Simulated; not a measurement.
Kinetic energies: the exact non-interacting value of the Kohn-Sham orbitals and orbital-free approximations, as 100 (|E| - |E exact|)/|E exact|, negative where the magnitude is too small. Species: C2+ [He] 2s2; Si3+ [Ne] 3s1; Zn [Ar] 3d10 4s2. Method: non-relativistic Kohn-Sham, r2SCAN, spin-polarised, spherical densities, point nucleus; meta-GGA in the generalised Kohn-Sham scheme; computed with a radial shooting solver on a logarithmic mesh with Libxc functionals. Every spin shell is full or empty, so the densities are truly spherical. Functionals are evaluated on that one density, not self-consistently.

functional,C2+,Si3+,Zn
exact (hartree),36.4055,286.874,1778.17
Thomas-Fermi,-10.37,-7.50,-6.33
von Weizsacker,-9.16,-36.10,-50.62
TF + vW/5,+7.79,+5.28,+3.54
revAPBEK,+0.53,+0.76,+0.25
Pearson,-4.46,-1.67,-1.27
LKT,+52.11,+32.82,+23.38
PG1,+44.84,+26.79,+18.52
Ernzerhof,+1.74,+0.36,-0.46

Run times: 3 timed runs behind this needed 0.19 to 0.39 s of wall time each, on one thread (processor not recorded).
